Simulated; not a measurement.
Isolated molecules relaxed with PBE0-D4/def2-TZVP; ΔE leaves out vibrations. CBS: MP2 limit from def2 TZ/QZ plus the TZ coupled-cluster correction, frozen cores. This one scheme is used for every species. Functionals use def2-TZVPP. B3LYP here is the variant with VWN-RPA as its local correlation; programs differ in this. One conformer a species, not always the lowest.

Consider the ligand exchange at the Si–C bond: `C#COC[SiH3]` + `N[SiH2]S` → `[SiH3]N[SiH2]S` + `C#COC`.

```csv
level,ΔE (kcal/mol),difference from CCSD(T)/CBS
PBE-D4,-16.6,2.5
PBE0-D4,-17.9,1.2
B3LYP-D4,-18.8,0.3
ωB97X-V,-18.6,0.5
ωB97M-V,-18.6,0.5
B2PLYP,-19.4,-0.3
PBE,-16.5,2.6
PBE0,-17.8,1.3
HF/def2-TZVPP,-22.0,-2.9
MP2/def2-TZVPP,-20.1,-1.0
CCSD/def2-TZVPP,-19.8,-0.7
CCSD(T)/def2-TZVPP,-19.4,-0.3
HF/def2-QZVPP,-22.1,-3.0
MP2/def2-QZVPP,-20.0,-0.9
MP2/CBS(def2),-19.8,-0.7
CCSD/CBS(def2),-19.4,-0.3
CCSD(T)/CBS,-19.1,0
```

Largest T1 diagnostic among the species: 0.013.

From PBE to PBE0 (25 % exact exchange), in def2-TZVPP and without D4, ΔE moves by −1.3 kcal/mol. In def2-TZVPP, CCSD(T) changes the Hartree–Fock value by +2.5 kcal/mol (the triples alone add +0.3 kcal/mol) and MP2 changes it by +1.8 kcal/mol.

CCSD(T)/CBS has its own doubt, a few kJ/mol and more with outer-core shells, so smaller differences from it don't rank the levels.

Wall-clock times of runs on species here (8 to 11 atoms): PBE-D4/def2-TZVPP single point (4 runs), 2.4 to 5.5 s each; PBE0-D4/def2-TZVP vibrational analysis (2 runs), 75 s to 2.4 min each. They ran on 2 to 4 threads of Arm Neoverse V1 or Arm Neoverse V2 (where recorded). Some hosts were shared, so the times are rough. The program was a development build.
